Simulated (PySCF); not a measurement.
A PySCF script (with the pyscf-properties extension) for the NMR shieldings of SMILES Cc1c(Br)c(=O)c1=O, C5H3BrO2, on a GFN2-xTB geometry:

```python
import basis_set_exchange as bse
import numpy as np
from pyscf import gto, dft
from pyscf.prop import nmr

atoms = """
C    -1.661104    0.137834   -0.108665
C    -0.205455   -0.019592   -0.015059
C     0.856186    0.841847    0.032947
Br    0.948579    2.694776    0.004336
C     1.884807   -0.234027    0.117308
O     3.071323   -0.285890    0.189723
C     0.685393   -1.211097    0.065625
O     0.530490   -2.395082    0.084629
H    -1.941406    1.188132   -0.151242
H    -2.136006   -0.335954    0.751091
H    -2.027383   -0.378276   -0.996658
"""
names = dict.fromkeys(["C", "Br", "O", "H"], "pcSseg-1")
basis = {el: gto.basis.parse(bse.get_basis(n, elements=[el], fmt="nwchem")) for el, n in names.items()}
mol = gto.M(atom=atoms, basis=basis, charge=0, verbose=0)
mf = dft.RKS(mol, xc="PBE0")
mf.grids.level = 2
mf.grids.alignment = dft.numint.BLKSIZE   # the property module wants whole blocks of grid points
mf.conv_tol = 1e-9
mf.kernel()

calc = nmr.RKS(mf)   # GIAO
C = mf.mo_coeff
Co = C[:, mf.mo_occ > 0]
resp = mf.gen_response(singlet=True, hermi=2)
def vind(x):   # induced exchange potential for any number of trial vectors
    d = np.einsum("pi,xij,qj->xpq", C, 2 * x.reshape(-1, C.shape[1], Co.shape[1]), Co, optimize=True)
    return np.einsum("xpq,pi,qj->xij", resp(d - d.transpose(0, 2, 1)), C, Co, optimize=True).ravel()
mo1, _ = nmr.rhf.solve_mo1(calc, with_cphf=vind)
sigma = calc.kernel(mo1)
for i, s in enumerate(sigma):   # ppm
    print("%2d %-2s %9.2f" % (i, mol.atom_pure_symbol(i), np.trace(s) / 3))
```

Task: Give the expected output.

Result: 
```
 0 C     173.29
 1 C     -30.48
 2 C     -20.52
 3 Br   2041.33
 4 C     -10.49
 5 O    -265.85
 6 C     -13.35
 7 O    -275.32
 8 H      28.87
 9 H      29.19
10 H      29.19
```

These numbers come from an equivalent density-fitted implementation of the same equations, which agrees with the script to about 0.01 ppm for H and up to a few tenths of a ppm for heavy atoms, so last digits may differ.

Relativistic effects, spin–orbit coupling among them, are left out; they matter for Br and for the light atoms bonded to it.

Size and cost of the density-fitted run: 175 basis functions, 56 s wall time on 1 thread of an Arm Neoverse N1, shared host; peak memory 0.77 GiB.
